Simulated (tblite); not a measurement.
Species: C8H11ClSi.
Numbering: `[CH2:1]=[C:2]1[CH2:3][SiH2:4][C@H:5]1[C:6]#[C:7][CH2:8][CH2:9][Cl:10]` (hydrogens: H11, H12 on C1; H13, H14 on C3; H15, H16 on Si4; H17 on C5; H18, H19 on C8; H20, H21 on C9)

Computed with GFN2-xTB (tblite), gas phase: L-BFGS steps from a force-field or distance-geometry start until the largest atomic force falls under 0.01 eV/Å.

Geometry at step 24:
```
atom  x, y, z in Å
C1     -2.2549   -1.4923   -0.3404
C2     -2.1910   -0.1876   -0.1790
C3     -3.1745    0.7154    0.5236
Si4    -1.6485    1.5728    1.2945
C5     -0.9973    0.7308   -0.3252
C6      0.3168    0.1747   -0.4473
C7      1.4410   -0.2078   -0.6154
C8      2.8157   -0.6400   -0.7882
C9      3.6120   -0.3846    0.4826
Cl10    5.2759   -0.9722    0.2974
H11    -3.1455   -2.0464   -0.0950
H12    -1.4205   -2.0497   -0.7268
H13    -3.8965    0.2070    1.1572
H14    -3.7314    1.3427   -0.1755
H15    -1.1980    0.8288    2.4704
H16    -1.5965    3.0227    1.4250
H17    -1.1483    1.4040   -1.1785
H18     3.2612   -0.0825   -1.6170
H19     2.8387   -1.7025   -1.0411
H20     3.6627    0.6798    0.6989
H21     3.1699   -0.8961    1.3340
```

Question: What forces act on the atoms?

Answer: 
```tsv
atom	Fx (eV/Å)	Fy (eV/Å)	Fz (eV/Å)
C1	0.017	-0.042	-0.037
C2	-0.095	0.048	-0.030
C3	-0.009	0.017	0.068
Si4	-0.014	0.035	0.002
C5	0.018	0.018	0.042
C6	-0.168	0.076	0.000
C7	0.125	-0.015	0.014
C8	-0.076	-0.021	-0.086
C9	-0.147	0.059	0.004
Cl10	0.205	-0.063	0.018
H11	-0.003	-0.020	-0.015
H12	0.022	-0.051	-0.089
H13	0.012	-0.064	-0.028
H14	0.089	-0.037	0.021
H15	0.029	0.111	-0.004
H16	0.022	0.029	-0.012
H17	-0.074	-0.014	0.056
H18	0.013	-0.018	-0.028
H19	0.010	-0.048	0.020
H20	0.037	0.122	0.011
H21	-0.014	-0.121	0.073
```

The largest, 0.22 eV/Å, acts on Cl10; the rms over all components is 0.063 eV/Å. The forces sum to zero within rounding, as they must for an isolated molecule in no field.

Question: Give the force on Cl10 in Eh/bohr and in nN.

Answer: 0.215 eV/Å ÷ 51.422 = 0.00419 Eh/bohr, and 0.215 eV/Å × 1.602 = 0.34 nN.

Question: How far is this geometry from the end of the optimisation?

Answer: 0.105 eV above it, and 0.480 Å rms away after alignment. The bonds farthest from their final lengths, with half the difference of the two atoms' forces along the bond (positive lengthens):

| bond | now (Å) | final (Å) | force along bond (eV/Å) |
| --- | --- | --- | --- |
| C9–Cl10 | 1.774 | 1.787 | +0.18 |
| C2–C5 | 1.513 | 1.520 | +0.03 |
| Si4–H16 | 1.457 | 1.462 | 0.00 |
| C5–C6 | 1.432 | 1.435 | -0.09 |
| C9–H20 | 1.087 | 1.090 | +0.04 |
| C8–C9 | 1.521 | 1.524 | +0.03 |

The angle farthest from its final value is C3–Si4–H15, 110.0° against 115.3°.

What follows is the cost of the whole relaxation. Hardware: one thread of an Arm Neoverse N1, shared host. Cost: 2.1 s.
